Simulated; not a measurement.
A search over several starts for the lowest SCF solution of C3H9Sn, that is [SnMe3]- with one electron fewer at the given spin, in a small basis.

```yaml
crystal:
  periodic: [false, false, false]
  atoms:
    - {symbol: Sn, position_ang: [0.005259, 0.003649, 1.294533]}
    - {symbol: C, position_ang: [1.885278, -0.003884, 0.052513]}
    - {symbol: H, position_ang: [2.536189, 0.852070, 0.297047]}
    - {symbol: H, position_ang: [1.629852, 0.052465, -1.020747]}
    - {symbol: H, position_ang: [2.464351, -0.927932, 0.218918]}
    - {symbol: C, position_ang: [-0.939889, 1.631990, 0.056465]}
    - {symbol: H, position_ang: [-0.833726, 1.400096, -1.018394]}
    - {symbol: H, position_ang: [-0.459887, 2.606784, 0.246304]}
    - {symbol: H, position_ang: [-2.014707, 1.734281, 0.281573]}
    - {symbol: C, position_ang: [-0.943598, -1.627014, 0.062268]}
    - {symbol: H, position_ang: [-2.033202, -1.665090, 0.230053]}
    - {symbol: H, position_ang: [-0.527633, -2.617390, 0.311736]}
    - {symbol: H, position_ang: [-0.768298, -1.440035, -1.012268]}
basis:
  gaussian: {orbitals: def2-SVP}
magnetization: {spin_polarized: true, initial_magnetization: 1}
hamiltonian: {xc: pbe0, dispersion: d4}
output: {orbitals: {seedname: orbitals}}
```

```sh
$ dft run in.yaml --threads 4 --pin off --events-out ev --progress --plain --max-ram 3916MiB
```

Output, abridged:

```
Functional definition: PBE0
1254 factors; integrals over basis functions are off by at most 1.3e-3 eV
mean field evaluation 1: about -9067.8127 eV, gradient 5.1e1 eV
mean field evaluation 2: about -9052.4344 eV, gradient 6.8e1 eV
mean field evaluation 4: about -9081.3108 eV, gradient 1.6e0 eV
mean field evaluation 8: about -9081.5249 eV, gradient 7.5e-2 eV
mean field evaluation 16: about -9081.5250 eV, gradient 4.5e-4 eV
mean field -9081.52497583 eV, -333.7398871830 hartree, gradient 4.3e-5 eV, S^2 0.751897; 0 other end points of the search recorded, 0 dependent functions left out
reference -9081.52500626 eV, -333.7398883012 hartree; 25, 24 occupied and 88, 89 virtual orbitals, 1254 factors
Total energy: -9081.74665213 eV, -333.7480336369 hartree
```

It took 2.4 s on 4 threads of Arm Neoverse V1 on a shared host.

In the def2 sets Sn takes a core potential; there is no spin–orbit coupling.
